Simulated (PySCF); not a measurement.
Ranking problems on computed properties.

All species are isolated and taken at one optimised geometry (atoms past krypton carry core potentials, spin–orbit coupling is left out); the electronic structure was computed with PySCF and density fitting.

The conformers computed, where there is a choice (atom-mapped SMILES and torsion angles):
- `[CH3:1]/[CH:2]=[C:3](\[Cl:4])[S@:5]([CH3:6])=[O:7]`: C2–C3–S5–C6 115°
- `[CH3:1][C:2](=[S:3])[c:4]1[cH:5][cH:6][n:7]([CH3:8])[n:9]1`: C1–C2–C4–C5 179°
- `[CH3:1][C:2](=[S:3])[SiH:4]([SiH3:5])[SiH3:6]`: C1–C2–Si4–Si5 124°
- `[O:1]=[CH:2][SiH2:3][GeH3:4]`: O1–C2–Si3–Ge4 1°
- `[CH3:1][O:2][CH2:3][SiH2:4][n:5]1[cH:6][cH:7][cH:8][cH:9]1`: C1–O2–C3–Si4 -92°, O2–C3–Si4–N5 175°, C3–Si4–N5–C6 -82°

Task: Rank by static isotropic polarisability, lowest first (CAM-B3LYP/def2-SVPD at PBE0-D3(BJ)/def2-SVP geometries).
A. `[CH3][Ta]([CH3])([CH3])=[S]`
B. `CC(=S)[SiH]([SiH3])[SiH3]`
C. `CC(=S)c1ccn(C)n1`
D. `[O]=[Mo](=[O])([OH])[OH]`
E. `C/C=C(/[S@@](=O)C)Cl`

Result: D (51.7 au), E (89.4 au), A (104.4 au), C (112.6 au), B (135.6 au).

Task: Rank by HOMO energy, highest first (CAM-B3LYP/def2-SVPD at PBE0-D3(BJ)/def2-SVP geometries).
A. `[SiH]([SiH3])([SiH3])C(=S)C`
B. `[CH3][Ta]([CH3])([CH3])=[S]`
C. `[O]=[Mo](=[O])([OH])[OH]`
D. `C/C=C(\Cl)[S@](C)=O`
E. `CC(=S)c1ccn(C)n1`

Result: E (-7.51 eV), A (-7.76 eV), D (-8.35 eV), B (-8.60 eV), C (-10.78 eV).

Task: By how much do the two ends of that ranking differ?

Result: By 3.27 eV, between `CC(=S)c1ccn(C)n1` and `[O]=[Mo](=[O])([OH])[OH]`.

Task: Rank by electronic spatial extent ⟨r²⟩ about the centre of nuclear charge, lowest first (PBE0/def2-SVPD at PBE0-D3(BJ)/def2-SVP geometries).
A. `[H]/N=C\C`
B. `COC[SiH2]n1cccc1`
C. `[GeH3][SiH2]C=O`
D. `C1CN1`

Result: D (141 bohr²), A (180 bohr²), C (778 bohr²), B (1955 bohr²).

Task: Rank by HOMO–LUMO gap, lowest first (CAM-B3LYP/def2-SVPD at PBE0-D3(BJ)/def2-SVP geometries).
A. `[O]=[Mo](=[O])([OH])[OH]`
B. `C/C=C(\Cl)[S@](C)=O`
C. `[CH3][Ta]([CH3])([CH3])=[S]`
D. `[SiH3][SiH](C(C)=S)[SiH3]`

Result: D (6.34 eV), C (7.88 eV), B (8.81 eV), A (9.49 eV).

Task: Rank by lowest singlet excitation, lowest first (TDDFT CAM-B3LYP/def2-SVPD at PBE0-D3(BJ)/def2-SVP geometries).
A. `[CH3][Ta]([CH3])([CH3])=[S]`
B. `[O]=[Mo](=[O])([OH])[OH]`
C. `CC(=S)[SiH]([SiH3])[SiH3]`
D. `c1cc(nn1C)C(C)=S`
E. `C/C=C(\Cl)[S@](C)=O`

Result: C (2.18 eV), D (2.39 eV), A (3.95 eV), B (4.90 eV), E (5.63 eV).

Task: Rank by smallest rotational constant, lowest first (PBE0-D3(BJ)/def2-SVP).
A. `C/C=C(\Cl)[S@](C)=O`
B. `CC(=S)c1ccn(C)n1`
C. `COC[SiH2]N1C=CC=C1`
D. `[CH3][Ta]([CH3])([CH3])=[S]`
E. `[I][Mg][I]`
F. `C1CN1`
G. `[H]/N=C\C`

Result: E (0.307 GHz), C (0.592 GHz), B (0.683 GHz), A (0.992 GHz), D (1.847 GHz), G (8.686 GHz), F (13.631 GHz).

Task: By how much do the two ends of that ranking differ?

Result: By 13.324 GHz, between `C1CN1` and `[I][Mg][I]`.

Wall times: TDDFT PBE0/def2-SVPD (4 runs, 8 to 20 atoms), 6.8 s to 4.7 min each; PBE0-D3(BJ)/def2-SVP geometry optimisation (7 runs, 3 to 20 atoms), 6.5 s to 9.4 min each; TDDFT CAM-B3LYP/def2-SVPD (5 runs, 7 to 17 atoms), 51 s to 6 min each. They ran on one thread of various Arm Neoverse and Intel Xeon processors (where recorded). The times give a sense of scale, and aren't a controlled comparison. Some hosts were shared, so the times are rough.
